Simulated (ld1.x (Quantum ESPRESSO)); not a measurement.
Logarithmic derivatives: Fm, TM

fermium (Fm), norm-conserving Troullier–Martins (Kleinman–Bylander form), made with ld1.x (Quantum ESPRESSO) 7.5 (LDA (PZ), scalar-relativistic). Core [Xe] 4f14 5d10, reference 5f12 6s2 6p6 6d0 7s1 7p0 (charge +1). Waves: 6s (bound): rc 1.85 bohr; 6p (bound): rc 2.25 bohr; 6d (bound, empty): rc 2.35 bohr; 5f (bound): rc 1.00 bohr. Local part: all-electron potential smoothed inside 2.00 bohr (lloc = -1). Core correction: Bessel-smoothed model core inside 0.90 bohr.

Occupied shells without a wave of their own: 7s. They enter only through the test configuration that unscreens the potential, and ld1.x also counts them in the model core charge.

The phase is arctan(r·u′/u) with u = r·R(r), unwrapped; energies in Ry, scanned from -7 to 5 Ry. A pole is an energy at which the radial function vanishes at the test radius. The pseudo phase is shifted by a multiple of π to meet the all-electron one at the reference energy, and phase errors are pseudo minus all-electron; the curves can meet again beyond the range given. Levels narrower than the energy grid can be missing from the lists of poles.

Question: For each channel, where are the poles, and over which energies does the pseudopotential scatter like the atom?

Answer:

```json
{"channel": "s", "radius (bohr)": "2.56", "reference energy (Ry)": "-4.95", "poles, all-electron": "-4.86, 3.42", "poles, pseudo": "-4.86, 3.89", "unbroken range about the reference energy with phases within 0.05 rad": "below -0.9", "phase error 1 Ry above the reference energy (rad)": "+0.001"}
{"channel": "p", "radius (bohr)": "2.56", "reference energy (Ry)": "-2.36", "poles, all-electron": "-1.93", "poles, pseudo": "-1.93", "unbroken range about the reference energy with phases within 0.05 rad": "below 0.8", "phase error 1 Ry above the reference energy (rad)": "-0.001"}
{"channel": "d", "radius (bohr)": "2.56", "reference energy (Ry)": "-0.48", "poles, all-electron": "1.20", "poles, pseudo": "1.16", "unbroken range about the reference energy with phases within 0.05 rad": "below 3.1", "phase error 1 Ry above the reference energy (rad)": "-0.003"}
{"channel": "f", "radius (bohr)": "2.56", "reference energy (Ry)": "-0.88", "poles, all-electron": "-0.78", "poles, pseudo": "-0.78", "unbroken range about the reference energy with phases within 0.05 rad": "below 1.3", "phase error 1 Ry above the reference energy (rad)": "+0.006"}
```

ld1.x takes every shell without a wave as core, so the model core holds the 7s electrons as well and exchange and correlation see them twice. This cancels in the reference configuration, but the file is broken for other ones, and its errors say nothing about a proper core correction.

Phases in the p channel:

```csv
E (Ry),all-electron,pseudo
-7.00,1.401,1.401
-6.74,1.397,1.397
-6.48,1.392,1.392
-6.22,1.387,1.386
-5.96,1.380,1.380
-5.70,1.373,1.373
-5.44,1.366,1.366
-5.18,1.357,1.357
-4.92,1.347,1.346
-4.66,1.334,1.334
-4.40,1.319,1.319
-4.14,1.300,1.300
-3.88,1.274,1.274
-3.62,1.238,1.237
-3.36,1.180,1.179
-3.10,1.069,1.068
-2.84,0.768,0.766
-2.58,-0.413,-0.414
-2.32,-1.291,-1.291
-2.06,-1.516,-1.516
-1.80,-1.612,-1.612
-1.54,-1.669,-1.670
-1.28,-1.712,-1.713
-1.02,-1.747,-1.749
-0.76,-1.780,-1.783
-0.50,-1.814,-1.818
-0.24,-1.851,-1.857
0.02,-1.894,-1.904
0.28,-1.947,-1.962
0.54,-2.017,-2.042
0.80,-2.112,-2.156
1.06,-2.255,-2.336
1.32,-2.479,-2.636
1.58,-2.837,-3.105
1.84,-3.317,-3.624
2.10,-3.755,-3.993
2.36,-4.047,-4.213
2.62,-4.228,-4.349
2.88,-4.344,-4.439
3.14,-4.425,-4.503
3.40,-4.483,-4.551
3.66,-4.527,-4.588
3.92,-4.562,-4.619
4.18,-4.590,-4.646
4.44,-4.614,-4.668
4.70,-4.634,-4.689
4.96,-4.652,-4.709
```

Time and hardware: the calculation behind this took 2.5 s on one thread (processor not recorded).
